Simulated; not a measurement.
Isolated molecules relaxed with PBE0-D4/def2-TZVP; ΔE leaves out vibrations. CCSD(T)/CBS adds triple-zeta CCSD(T) − MP2 to the extrapolated MP2 energy (def2 sets, frozen cores). DFT in def2-TZVPP. One conformer a species, not always the lowest.

Consider the cleavage of the Si–Si bond: `C=N[SiH](C)[SiH3]` + `C=CCS` → `C=CCS[SiH3]` + `C=N[SiH2]C`.

`C=N[SiH](C)[SiH3]`:

```xyz
14

C    -1.095   -1.183    1.780
N    -1.410   -0.645    0.688
Si   -0.453    0.542   -0.168
C     1.048    1.158    0.773
Si    0.167   -0.469   -2.189
H    -0.180   -0.953    2.348
H    -1.750   -1.937    2.234
H    -1.367    1.684   -0.444
H     0.760    1.609    1.726
H     1.759    0.353    0.975
H     1.566    1.921    0.186
H     1.026   -1.656   -1.920
H     0.951    0.486   -3.022
H    -1.022   -0.909   -2.966
```

`C=CCS`:

```xyz
10

C    -1.426   -0.847    0.253
C    -0.521   -0.083   -0.342
C     0.920   -0.049    0.023
S     1.464    1.563    0.674
H    -1.158   -1.511    1.068
H    -2.467   -0.833   -0.050
H    -0.824    0.578   -1.152
H     1.133   -0.761    0.823
H     1.556   -0.308   -0.827
H     1.323    2.250   -0.471
```

`C=CCS[SiH3]`:

Z-matrix (Å, degrees):
```
C
C 1 1.485
S 1 1.834 2 112.5
H 1 1.093 2 111.3 3 -116.2
H 1 1.091 2 111.4 3 122.8
C 2 1.326 1 123.9 3 -117.3
H 2 1.087 1 116.0 3 60.8
Si 3 2.131 1 100.3 2 58.2
H 6 1.086 2 121.4 1 -1.1
H 6 1.083 2 121.4 1 179.0
H 8 1.487 3 110.1 1 47.5
H 8 1.484 3 113.6 1 -74.8
H 8 1.484 3 104.7 1 166.0
```

`C=N[SiH2]C`:

Cartesian coordinates in Å:
```
C 0.383 1.676 1.384
N 0.822 0.856 0.540
Si -0.151 0.141 -0.723
C -0.089 -1.712 -0.552
H 1.045 2.085 2.158
H -0.658 2.038 1.415
H -1.564 0.630 -0.652
H 0.438 0.571 -2.019
H 0.944 -2.064 -0.588
H -0.646 -2.192 -1.360
H -0.525 -2.028 0.398
```

CCSD(T)/CBS gives -0.69 eV.

(1) Another level gave -0.59 eV. Which?
A. PBE/def2-TZVPP
B. ωB97X-V/def2-TZVPP
C. PBE0/def2-TZVPP
D. HF/def2-TZVPP

Largest T1 diagnostic among the species: 0.013.

## Answers

(1) C. PBE0 -0.59, ωB97X-V -0.65, HF/def2-TZVPP -0.73, PBE -0.54 eV.

From PBE to PBE0 (25 % exact exchange), in def2-TZVPP and without D4, ΔE moves by −0.05 eV.

CCSD(T)/CBS has its own doubt, a few kJ/mol and more with outer-core shells, so smaller differences from it don't rank the levels.

Wall-clock times of runs on species here (10 to 14 atoms): PBE0-D4/def2-TZVPP single point (4 runs), 1.9 to 7 s each; wB97X-V/def2-TZVPP single point (4 runs), 4.4 to 18 s each; PBE0-D4/def2-TZVP relaxation (4 runs), 20 to 65 s each; PBE0-D4/def2-TZVP vibrational analysis (3 runs), 87 s to 3.4 min each; CCSD(T)/def2-TZVPP single point (4 runs), 33 s to 22 min each. They ran on 2 to 4 threads of Arm Neoverse N1 or Arm Neoverse V2 (where recorded). Some hosts were shared, and the program was a development build.
